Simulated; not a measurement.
Reaction (redistribution): `[NH2][Sn]([NH2])([NH2])[NH2]` + `OC[SiH2]F` → `[NH2][Sn]([NH2])([NH2])[F]` + `N[SiH2]CO`

Calculated with an electronic-structure code (gas phase, PBE0-D4/def2-TZVP geometries, no zero-point term in ΔE). CCSD(T)/CBS is the MP2 limit (def2-TZVPP, def2-QZVPP) plus CCSD(T) − MP2 in def2-TZVPP, frozen cores. Functionals use def2-TZVPP. Elements past krypton have def2 core potentials. For Sn outer-core shells are correlated without core-valence functions, which leaves a few kJ/mol of doubt a bond. One conformer a species, not always the lowest.

`[NH2][Sn]([NH2])([NH2])[NH2]`:

Z-matrix (Å, degrees):
```
Sn
N 1 2.019
N 1 2.019 2 102.5
N 1 2.019 2 102.5 3 130.0
N 1 2.019 2 124.5 3 -115.0
H 2 1.011 1 114.2 3 52.4
H 2 1.011 1 114.2 3 177.8
H 3 1.011 1 114.2 2 52.2
H 3 1.011 1 114.2 2 177.6
H 4 1.011 1 114.2 2 -177.8
H 4 1.011 1 114.2 2 -52.3
H 5 1.011 1 114.2 2 62.8
H 5 1.011 1 114.2 2 -62.6
```

`OC[SiH2]F`:

Z-matrix (Å, degrees):
```
C
Si 1 1.876
O 1 1.422 2 111.4
H 1 1.095 2 109.6 3 -117.9
H 1 1.100 2 111.0 3 125.2
F 2 1.608 1 106.2 3 -54.9
H 2 1.486 1 112.2 3 -172.8
H 2 1.482 1 111.8 3 61.8
H 3 0.961 1 108.4 2 58.0
```

`[NH2][Sn]([NH2])([NH2])[F]`:

```xyz
11

N     1.148   -0.191   -1.554
Sn   -0.204   -0.085   -0.080
N     0.369   -1.197    1.484
N    -0.502    1.816    0.474
F    -1.881   -0.790   -0.744
H     0.737   -0.269   -2.476
H     1.800   -0.955   -1.430
H     0.201   -0.737    2.370
H    -0.064   -2.111    1.512
H    -1.474    2.042    0.639
H    -0.130    2.479   -0.194
```

`N[SiH2]CO`:

Cartesian coordinates in Å:
```
N -1.268 -0.770 -0.498
Si -0.110 0.498 -0.731
C 1.156 0.252 0.641
O 0.493 -0.028 1.864
H -2.243 -0.571 -0.654
H -1.052 -1.707 -0.801
H -0.864 1.768 -0.564
H 0.564 0.494 -2.064
H 1.861 -0.553 0.377
H 1.761 1.153 0.784
H -0.297 -0.537 1.644
```

```json
{"level": "BLYP-D4", "ΔE (kcal/mol)": "1.6", "difference from CCSD(T)/CBS": "-2.3"}
{"level": "PBE0-D4", "ΔE (kcal/mol)": "1.7", "difference from CCSD(T)/CBS": "-2.2"}
{"level": "r2SCAN0-D4", "ΔE (kcal/mol)": "2.5", "difference from CCSD(T)/CBS": "-1.4"}
{"level": "PBE-QIDH", "ΔE (kcal/mol)": "3.3", "difference from CCSD(T)/CBS": "-0.6"}
{"level": "BLYP", "ΔE (kcal/mol)": "1.8", "difference from CCSD(T)/CBS": "-2.1"}
{"level": "PBE0", "ΔE (kcal/mol)": "1.6", "difference from CCSD(T)/CBS": "-2.3"}
{"level": "BHLYP", "ΔE (kcal/mol)": "3.1", "difference from CCSD(T)/CBS": "-0.8"}
{"level": "CCSD(T)/def2-TZVPP", "ΔE (kcal/mol)": "5.0", "difference from CCSD(T)/CBS": "1.1"}
{"level": "MP2/def2-QZVPP", "ΔE (kcal/mol)": "4.8", "difference from CCSD(T)/CBS": "0.9"}
{"level": "HF/CBS(def2)", "ΔE (kcal/mol)": "4.4", "difference from CCSD(T)/CBS": "0.5"}
{"level": "CCSD(T)/CBS", "ΔE (kcal/mol)": "3.9", "difference from CCSD(T)/CBS": "0"}
```

Problem. What do rigid-rotor, harmonic-oscillator terms from PBE0-D4/def2-TZVP frequencies (298.15 K, 1 bar) make of the CCSD(T)/CBS value? (Estimate.)

Solution. The calculation gave: ΔZPE = +0.1 kcal/mol, ΔH = +4.0 kcal/mol, ΔS = 4 J/(mol·K), ΔG = +3.7 kcal/mol.

Largest T1 diagnostic among the species: 0.013.

From BLYP to BHLYP (50 % exact exchange), in def2-TZVPP and without D4, ΔE moves by +1.4 kcal/mol. At CCSD(T), def2-SVP lies −3.8 kcal/mol from the extrapolated value and def2-TZVPP +1.1 kcal/mol.

CCSD(T)/CBS has its own doubt, a few kJ/mol and more with outer-core shells, so smaller differences from it don't rank the levels.

Wall times of runs on species here (9 to 13 atoms): BLYP-D4/def2-TZVPP single point (4 runs), 1.7 to 5.5 s each on 2 to 4 threads, plus one NVIDIA H100 GPU for one of the runs; PBE0-D4/def2-TZVPP single point (4 runs), 2.6 to 6 s each on 2 to 4 threads, plus one NVIDIA H100 GPU for one of the runs; r2SCAN0-D4/def2-TZVPP single point (4 runs), 4.1 to 7.5 s each on 2 to 4 threads, plus one NVIDIA H100 GPU for one of the runs; MP2/def2-QZVPP single point (4 runs), 9.5 to 33 s each on 2 to 4 threads, plus one NVIDIA H100 GPU for one of the runs; PBE0-D4/def2-TZVP vibrational analysis (4 runs), 2.2 to 3.4 min each on 2 to 4 threads, plus one NVIDIA H100 GPU for one of the runs; CCSD(T)/def2-TZVPP single point (4 runs), 14 s to 7.9 min each on 2 to 4 threads, plus one NVIDIA H100 GPU for one of the runs. They ran on various AMD EPYC and Arm Neoverse processors. The hosts and some GPUs were shared, and the program was a development build.
